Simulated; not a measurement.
Results of a calculation; reference values are marked as such.
Problem. The rutherfordium ion Rf+, configuration [Rn] 5f14 6d2 7s1 (not the ground configuration). Code: a radial shooting solver on a logarithmic mesh with Libxc functionals. Model: Dirac Kohn-Sham, PBE, spin-unpolarised, spherical densities, point nucleus; open shells fill j = l - 1/2 first. Some entries of the table are withheld. Estimate them.

| orbital | occ. | eigenvalue (eV) | <r> (bohr) |
|---|---|---|---|
| 1s1/2 | 2 | -157791.6 | 0.01119 |
| 2s1/2 | 2 | (1) | 0.04609 |
| 2p1/2 | 2 | (2) | 0.03659 |
| 2p3/2 | 4 | (3) | 0.04864 |
| 3s1/2 | 2 | -8111.670 | 0.1211 |
| 3p1/2 | 2 | -7652.912 | 0.1129 |
| 3p3/2 | 4 | -5938.570 | 0.1344 |
| 3d3/2 | 4 | -5261.652 | (4) |
| 3d5/2 | 6 | -4944.289 | (5) |
| 4s1/2 | 2 | -2214.747 | (6) |
| 4p1/2 | 2 | -2002.167 | 0.2574 |
| 4p3/2 | 4 | -1528.630 | 0.2977 |
| 4d3/2 | 4 | -1207.108 | 0.2904 |
| 4d5/2 | 6 | -1125.464 | 0.3016 |
| 4f5/2 | 6 | -701.9247 | (7) |
| 4f7/2 | 8 | -678.7279 | (8) |
| 5s1/2 | 2 | -529.2676 | 0.5249 |
| 5p1/2 | 2 | -439.9662 | 0.5389 |
| 5p3/2 | 4 | -313.1170 | 0.6224 |
| 5d3/2 | 4 | -185.9657 | 0.6732 |
| 5d5/2 | 6 | -167.5048 | 0.7008 |
| 6s1/2 | 2 | -83.5475 | 1.142 |
| 6p1/2 | 2 | -55.9962 | 1.262 |
| 6p3/2 | 4 | -35.5900 | 1.541 |
| 5f5/2 | 6 | (9) | 0.9302 |
| 5f7/2 | 8 | (10) | 0.9608 |
| 7s1/2 | 1 | -11.7606 | 3.092 |
| 6d3/2 | 2 | -8.9532 | 2.442 |
| 6d5/2 | 0 | -7.9413 | 2.640 |

Solution. 
(1) 2s1/2 eigenvalue (eV): -30960.35
(2) 2p1/2 eigenvalue (eV): -29936.85
(3) 2p3/2 eigenvalue (eV): -22726.32
(4) 3d3/2 <r> (bohr): 0.1151
(5) 3d5/2 <r> (bohr): 0.1211
(6) 4s1/2 <r> (bohr): 0.2607
(7) 4f5/2 <r> (bohr): 0.2826
(8) 4f7/2 <r> (bohr): 0.2880
(9) 5f5/2 eigenvalue (eV): -25.2654
(10) 5f7/2 eigenvalue (eV): -22.2874

Time and hardware: the calculation behind this took 0.27 s of wall time on one thread (processor not recorded).
